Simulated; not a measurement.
The gradient vanishes at this geometry of MoF6 (point group Oh).

```xyz
7

Mo     0.0000     0.0000     0.0000
F      1.1149    -0.4737    -1.3917
F     -1.1153     0.4741     1.3913
F     -1.1608     0.7880    -1.1983
F     -0.9018    -1.5999    -0.1781
F      0.9025     1.5994     0.1782
F      1.1604    -0.7881     1.1986
```
Charge 0, spin multiplicity 1.

### Question
A frequency calculation with PBE/def2-TZVP with def2 ECPs, unrestricted follows. What does it show?

### Answer
Minimum. Harmonic wavenumbers (cm⁻¹): 123, 123, 123, 252, 252, 252, 298, 298, 298, 623, 623, 703 (the lowest ones). No other multiplicity that converged ends lower. At this point <S²> = 0.00. Spin–orbit coupling is left out, which matters for heavy atoms.
